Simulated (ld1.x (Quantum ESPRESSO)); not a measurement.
thallium (Tl): PAW pseudisation with PBEsol, non-relativistic reference atom.

- Element: Tl
- Generator: ld1.x (Quantum ESPRESSO) 7.5
- Type: PAW
- Functional: PBEsol
- Relativity: non-relativistic
- Frozen core: [Xe] 4f14 5d10
- Valence charge: 3
- Reference configuration: 6s2 6p1
- Partial waves: 6s (bound): rcut 1.55, rcutus 1.95 bohr; 6s channel at 1.1 Ry: rcut 1.55, rcutus 1.95 bohr; 6p (bound): rcut 1.95, rcutus 2.45 bohr; 6p channel at 0.85 Ry: rcut 1.95, rcutus 2.45 bohr
- Local potential: all-electron potential smoothed inside 2.25 bohr (lloc = -2)
- Core correction: a·sin(br)/r model core, default radius (core density twice the valence density)
- Augmentation charge: BESSEL, radius 1.20 bohr

All-electron outer shells of the reference configuration (PBEsol, non-relativistic, ld1.x):

```
shell  level (eV)  outermost node (bohr)  outermost maximum (bohr)
   5p      -70.59                   0.52                      0.94
   5d      -18.23                   0.54                      1.11
   6s       -7.54                   1.16                      2.35
   6p       -2.59                   1.28                      3.02
```

(1) Does the generator finish with these settings?

## Answers

(1) No. ld1.x (Quantum ESPRESSO) 7.5 stopped with "new_paw_hamiltonian: negative rho": the spherical valence density built from the smooth waves and the augmentation charge turned negative at some radius.

Cost: the calculation behind this lasted 0.09 s of wall time on one thread (processor not recorded).
